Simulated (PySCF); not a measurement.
**NQR parameters of trans-PdMe2(PF3)2 ([CH3][Pd]([CH3])(<-[P](F)(F)F)<-[P](F)(F)F, C2H6F6P2Pd)**

Cartesian coordinates in Å; atom numbers follow the order of the lines, from 1:
```xyz
17

Pd   -0.0068    0.0018   -0.0147
C     2.1198   -0.0564   -0.0527
H     2.5087    0.5274    0.7956
H     2.4511    0.4183   -0.9901
H     2.5863   -1.0513   -0.0040
P    -0.1040    2.1932    0.0954
F     1.2020    3.0833    0.0822
F    -0.7888    2.8186    1.3726
F    -0.9073    2.9651   -1.0233
C    -2.1314    0.0548   -0.0028
H    -2.4979   -0.5602    0.8332
H    -2.4850   -0.3880   -0.9474
H    -2.5968    1.0469    0.0919
P     0.1036   -2.1909   -0.0414
F     0.8561   -2.8904    1.1563
F     0.8572   -2.8799   -1.2450
F    -1.1952   -3.0929   -0.0457
```

Level of theory for the field gradients with picture change: PBE0/pcSseg-1 (x2c-TZVPall-2c with s functions decontracted on Pd), two-component X2C with spin–orbit coupling (screened-nuclear two-electron part), isolated molecule, Gaussian nuclear model, PBE0-D3(BJ)/def2-SVP geometry (PySCF integrals, density fitting).

Quadrupole moments (barn): 105Pd 0.66. Density functionals give field gradients at transition metals only roughly, most of all for d10 centres.

(1) Give Vzz, the asymmetry η and eQq/h.

(2) What do the heavy atoms' gradients become without picture change?

Results:

(1) 
```csv
nucleus,atoms,Vzz (au),η,eQq/h (MHz)
105Pd,Pd1,-2.313,0.32,-358.8
```

(2) 
```tsv
atoms	with picture change	without
Pd1	-2.313	-2.555
```

Vzz in au. Without picture change the untransformed operator acts on decoupled orbitals, whose amplitude near the nucleus is too large.

Time and hardware: the PySCF run behind this (17 atoms in its input) took 8.1 min (wall time) on one thread of Intel Xeon 6975P-C, with a peak memory of 2.4 GiB. The host was shared with other jobs, which can slow a run.
